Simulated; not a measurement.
The numbers below are computed, except where a source is named.
All-electron atom: Pr4+ in [Kr] 4d10 4f2 5s1 5p6 (not the ground configuration). Code: a radial shooting solver on a logarithmic mesh with Libxc functionals. Model: Dirac Kohn-Sham, revPBE, spin-unpolarised, spherical densities, point nucleus; open shells fill j = l - 1/2 first.

Normalised radial functions P(r) = r R(r) (large component), r in bohr:

```
   r/bohr * 4p3/2, o 5p3/2 (the largest magnitude, 1.43, reaches the edge; | marks zero, & curves that meet)
 0.002673                             &
 0.003087                             &
 0.003536                             &
 0.004084                             &
 0.004717                             &
 0.005447                             o*
 0.006291                             o*
 0.007265                             o*
 0.008324                             o*
 0.009613                             |o*
   0.0111                             |o*
  0.01282                             |o*
  0.01481                             |o *
   0.0171                             | o *
  0.01975                             | o  *
  0.02263                             | o   *
  0.02613                             |  o   *
  0.03018                             |  o    *
  0.03485                             |  o     *
  0.04025                             |   o     *
  0.04648                             |   o     *
  0.05326                             |   o     *
  0.06151                             |   o     *
  0.07103                             |   o    *
  0.08203                             |  o   *
  0.09474                             |o  *
   0.1094                            *o
   0.1254                        *  o |
   0.1448                    *    o   |
   0.1672                *       o    |
   0.1931              *        o     |
    0.223              *        o     |
   0.2575                 *       o   |
    0.295                       *    o|
   0.3407                             | &
   0.3935                             |     o    *
   0.4545                             |       o          *
   0.5249                             |        o               *
   0.6061                             |       o                  *
      0.7                             |   o                     *
    0.802                             o                     *
   0.9262                       o     |               *
     1.07                 o           |          *
    1.235              o              |      *
    1.427            o                |  *
    1.648            o                | *
    1.888              o              |*
     2.18                 o           *
    2.518                     o       *
    2.908                        o    *
    3.358                          o  *
    3.878                            o*
    4.443                             &
    5.131                             &
    5.926                             &
    6.844                             &
```

4p3/2: eigenvalue -254.99 eV, 2 radial nodes at r = 0.108, 0.327 bohr, <r> = 0.666 bohr, 90 % of the charge inside 0.968 bohr. 5p3/2: eigenvalue -59.212 eV, 3 radial nodes at r = 0.107, 0.314, 0.794 bohr, <r> = 1.65 bohr, 90 % of the charge inside 2.37 bohr.

Run time: the run behind this took 0.15 s on one thread (processor not recorded).
